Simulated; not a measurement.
Gas-phase electronic energies from the program, PBE0-D4/def2-TZVP geometries. CCSD(T)/CBS is the MP2 limit (def2-TZVPP, def2-QZVPP) plus CCSD(T) − MP2 in def2-TZVPP, frozen cores. This one scheme is used for every species. Functionals use def2-TZVPP. B3LYP here is the variant with VWN-RPA as its local correlation; programs differ in this. One conformer a species, not always the lowest.

Consider the formal hydrolysis of a C–Cl bond: `B/N=C\Cl` + H₂O → `BN=CO` + HCl.

CCSD(T)/CBS gives -20.4 kJ/mol.

Problem. Another level gave -39.3 kJ/mol. Which?
A. BLYP-D4/def2-TZVPP
B. CAM-B3LYP-D4/def2-TZVPP
C. B3LYP/def2-TZVPP
D. HF/def2-TZVPP

Solution. D. HF/def2-TZVPP -39.3, B3LYP -26.4, CAM-B3LYP-D4 -31.2, BLYP-D4 -19.6 kJ/mol.

Largest T1 diagnostic among the species: 0.015.

In def2-TZVPP, CCSD(T) changes the Hartree–Fock value by +13.2 kJ/mol (the triples alone add +2.3 kJ/mol) and MP2 changes it by +17.6 kJ/mol. From BLYP to BHLYP (50 % exact exchange), in def2-TZVPP and without D4, ΔE moves by −9.4 kJ/mol. Leaving LDA and LC-ωPBE aside and taking each functional with its dispersion term where it has one, the values, not all of them listed here, spread over 12.1 kJ/mol, from CAM-B3LYP-D4 to revPBE-D4. LDA lies −8.6 kJ/mol from PBE without D4.

CCSD(T)/CBS has its own doubt, a few kJ/mol and more with outer-core shells, so smaller differences from it don't rank the levels.

Wall-clock times of runs on species here (2 to 8 atoms): BLYP-D4/def2-TZVPP single point (4 runs), 0.2 to 3 s each; CCSD(T)/def2-QZVPP single point (2 runs), 0.95 to 1.4 s each; LC-wPBE/def2-TZVPP single point (2 runs), 1.9 to 3.3 s each; PBE0-D4/def2-TZVP vibrational analysis (4 runs), 0.8 s to 2 min each. They ran on 2 threads of Arm Neoverse N1 or Intel Xeon Platinum 8559C (where recorded). Some hosts were shared, and the program was a development build.
